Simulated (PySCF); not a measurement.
**Assigning NMR signals**

Structure with atom numbers: `[CH3:1][C:2]([CH3:3])([CH3:4])[SiH2:5][CH:6]1[CH:7]=[CH:8]1` (H(Xn): hydrogen on atom n).

Theory: geometry from GFN2-xTB, shielding tensors at PBE0/pcSseg-1 (GIAO), in PySCF 2.14 (relativity neglected, isolated molecule, one computed conformer, fast rotation and ring inversion assumed for equivalent nuclei).

References, each an isolated molecule treated in the same way: ¹³C, ¹H vs TMS.

(1) Assign these signals to the numbered atoms. ¹³C{¹H} NMR (computed): δ 120.6, 29.8, 21.4, 1.7.

(2) Assign these signals to the numbered atoms. ¹H NMR (300 MHz, computed): δ 7.37 (m, 2H), 3.77 (d, 2H), 1.12 (s, 9H), 0.77 (m, 1H).

Results:

(1) 
```tsv
δ (ppm)	atoms	environment	reason
120.6	C7/C8	alkene CH	the olefinic region
29.8	C1/C3/C4	methyl carbon	a saturated carbon with 1 carbon neighbour and no heteroatom attached
21.4	C2	fully substituted sp3 carbon bonded to Si	–
1.7	C6	three-membered-ring carbon	carbons of three-membered rings are unusually shielded
```

(2) 
7.37 → H(C7)/H(C8), hydrogen on an alkene CH: attached to an sp2 carbon and in the plane of the double bond
3.77 → H(Si5), hydrogen on a silicon bonded to 2 C
1.12 → H(C1)/H(C3)/H(C4), hydrogen on a methyl carbon
0.77 → H(C6), hydrogen on a three-membered-ring carbon: cyclopropane-type protons are shielded by the ring

Shifts are as computed. Against solution values, carbons near 30 ppm lie about +3 ppm off and those near 130 ppm about +5 ppm. Of 1211 compounds with measured shifts, 218 miss one by over three times the rms of a fit or turn the order of signals round; such compounds aren't used in these exercises. Multiplicities follow the n + 1 count of equivalent neighbours, as no J values were calculated; m marks all less simple cases, F and P coupling included.

Cost: the PBE0/pcSseg-1 NMR shielding run behind this (22 atoms in its input) took 51 s of wall time on one thread of Arm Neoverse V2, with a peak memory of 1 GiB. The host was shared with other jobs, which can slow a run.
